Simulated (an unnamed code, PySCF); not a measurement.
C4H10B, charge +1, singlet, geometry from GFN2-xTB (a state made from the parent by changing its charge). Base run: CASSCF(6,5)/STO-3G in PySCF.

Input for PySCF:
```python
from pyscf import gto, scf, mcscf
import numpy

mol = gto.Mole()
mol.atom = '''
    C     2.55795729   -0.08328550    0.34275455
    C     1.34294329    0.11290926   -0.61041216
    B    -0.00024563    0.05756427    0.00502132
    C    -1.34340007   -0.00586019    0.61975003
    C    -2.55741269   -0.04434477   -0.35388772
    H     2.51644052   -1.05355738    0.82729422
    H     3.47351315   -0.02368370   -0.23722550
    H     2.57898591    0.68901772    1.10502373
    H     1.48649287    1.07361808   -1.12724835
    H     1.42649008   -0.64636717   -1.40274277
    H    -1.49469924    0.84960412    1.29501069
    H    -1.41992788   -0.89153289    1.26859201
    H    -3.47301178   -0.09381668    0.22697596
    H    -2.50803778   -0.91568329   -0.99907075
    H    -2.58554464    0.84806702   -0.97094409
'''
mol.basis = 'sto-3g'
mol.charge = 1
mol.verbose = 4
mol.build()

mf = scf.RHF(mol)
mf.kernel()
mc = mcscf.CASSCF(mf, 5, 6)
mc.fix_spin_(ss=0.0)
mc.kernel()
occ = numpy.linalg.eigvalsh(mc.fcisolver.make_rdm1(mc.ci, mc.ncas, mc.nelecas))[::-1]
ss = mc.fcisolver.spin_square(mc.ci, mc.ncas, mc.nelecas)[0]
print('natural occupations', occ.round(4), ' <S^2>', round(ss, 4))
```

Programs used: unnamed code, PySCF; a row that names a program was run with it.

Each row names what was changed in the base input (with any setting that the change needs).

```csv
change,ΔE vs base (kcal/mol),natural occupations,<S^2> of the state,outcome
base,0.000,2.00 1.98 1.98 0.02 0.02,0.00,converged
"active space = 6 electrons, 4 orbitals",-,-,-,not converged
state_average = 2 states,13.86,-,-,converged
code = unnamed,-0.287,-,-,converged
"active space = 8 electrons, 9 orbitals",-20.56,1.98 1.98 1.98 1.98 0.02 0.02 0.02 0.01 0.01,0.00,converged
solver = newton,?,?,0.00,converged
correction = SC-NEVPT2,?,2.00 1.98 1.98 0.02 0.02,0.00,converged
"active space = 2 electrons, 4 orbitals",?,?,0.00,converged
"active space = 2 electrons, 3 orbitals",13.66,1.99 0.01 0.00,0.00,converged
fix_spin_ = off,1.04,2.00 1.98 1.98 0.02 0.02,0.00,converged
"active space = 10 electrons, 9 orbitals",-15.18,2.00 1.99 1.99 1.98 1.98 0.02 0.02 0.02 0.01,0.00,converged
```

**Question.** Fill in the missing entries.

**Answer.** 
- solver = newton, ΔE vs base (kcal/mol): 7.75
- solver = newton, natural occupations: 2.00 1.99 1.99 0.01 0.01
- correction = SC-NEVPT2, ΔE vs base (kcal/mol): -134.3
- active space = 2 electrons, 4 orbitals, ΔE vs base (kcal/mol): 12.64
- active space = 2 electrons, 4 orbitals, natural occupations: 1.98 0.01 0.00 0.00

Active orbitals are taken around the Fermi level unless the row says otherwise; CASSCF can end in different local minima, and two programs can end on different orbitals. State-averaged rows give the lowest state.
